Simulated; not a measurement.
All-electron atom: Bk XLIX in [Kr] 4d10 4f3.

Calculated with a radial shooting solver on a logarithmic mesh with Libxc functionals: scalar-relativistic Kohn-Sham, PBE, spin-polarised, spherical densities, finite nucleus; open shells are filled with parallel spins first (spin-orbit coupling, left out, can overturn this in heavy ions); Fermi nuclear charge, rms radius 5.82 fm (estimated from 0.836 A^(1/3) + 0.57 fm).

Energy parts (hartree):
part                       energy
total                 -30536.6414
kinetic                37012.9518
electron-nucleus      -73990.0455
Hartree                 6868.1612
exchange-correlation    -427.7089

Orbitals (lengths in bohr, moments of r in powers of bohr):
\begin{tabular}{lrrrr}
orbital & occ. & eigenvalue (hartree) & <r> & <1/r> \\ \hline
1s down & 1 & -4934.548 & 0.01260 & 135.3 \\
1s up & 1 & -4934.548 & 0.01260 & 135.3 \\
2s up & 1 & -1007.684 & 0.05284 & 31.93 \\
2s down & 1 & -1007.676 & 0.05284 & 31.93 \\
2p up & 3 & -836.1947 & 0.04999 & 25.86 \\
2p down & 3 & -836.1872 & 0.04999 & 25.86 \\
3s up & 1 & -318.1165 & 0.1358 & 11.78 \\
3s down & 1 & -317.9073 & 0.1358 & 11.78 \\
3p up & 3 & -270.8823 & 0.1409 & 10.09 \\
3p down & 3 & -270.6556 & 0.1408 & 10.10 \\
3d up & 5 & -233.5709 & 0.1284 & 9.296 \\
3d down & 5 & -233.3955 & 0.1283 & 9.302 \\
4s up & 1 & -135.7207 & 0.2802 & 5.447 \\
4s down & 1 & -135.4338 & 0.2804 & 5.440 \\
4p up & 3 & -119.1704 & 0.2984 & 4.804 \\
4p down & 3 & -118.9107 & 0.2986 & 4.797 \\
4d up & 5 & -104.5252 & 0.2999 & 4.427 \\
4d down & 5 & -104.2639 & 0.3002 & 4.419 \\
4f up & 3 & -91.00675 & 0.2776 & 4.151 \\
4f down & 0 & -90.68462 & 0.2780 & 4.146 \\
\end{tabular}

The highest occupied level is 4f up at -2476.4 eV. The density falls to 0.001 e/bohr^3 at r = 0.88 bohr. Spin moment in Bohr magnetons: 3. Summed over all electrons, <r^2> = 2.473 bohr^2, which gives a Langevin (diamagnetic) susceptibility term of -1.96 x 10^-6 cm^3/mol. For comparison, the ionisation energy in NIST's Atomic Spectra Database is 2490 eV (theoretical). In exact Kohn-Sham theory the highest level is minus the ionisation energy, but local and semilocal functionals leave it too shallow, through self-interaction and a potential that decays too fast; potentials with the right tail come closer. The electron density at the nucleus is 1.053e+07 e/bohr^3 (large components only). The spin density at the nucleus is -84.6 e/bohr^3 (1s 0.2, 2s -21.5, 3s -210.0, 4s 146.8).

Timing: the calculation behind this took 0.19 s (wall time) on one thread (processor not recorded).
